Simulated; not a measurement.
Molecule: AlH, charge 0, multiplicity 1. 
Coordinates optimised at B3LYP-D3(BJ)/def2-TZVP:
SMILES: [AlH]
```xyz
2

Al     0.0000     0.0000    -0.1187
H      0.0000     0.0000     1.5432
```
Charge 0, spin multiplicity 1.

Basis-set convergence of Hartree-Fock and CCSD(T) correlation energies (hartree) with the program. Conventions: valence correlation only, UHF/UKS for unpaired electrons, spin-orbit terms neglected. Non-relativistic.

```tsv
basis	functions	E(HF)	E(corr, CCSD(T))
def2-SVP	23	-242.37287	-0.07137
def2-TZVPP	56	-242.45782	-0.08365
def2-QZVPP	100	[?]	[?]
```

Q: Complete the blanks.

A: 
- def2-QZVPP, E(HF): -242.46432
- def2-QZVPP, E(corr, CCSD(T)): -0.08654
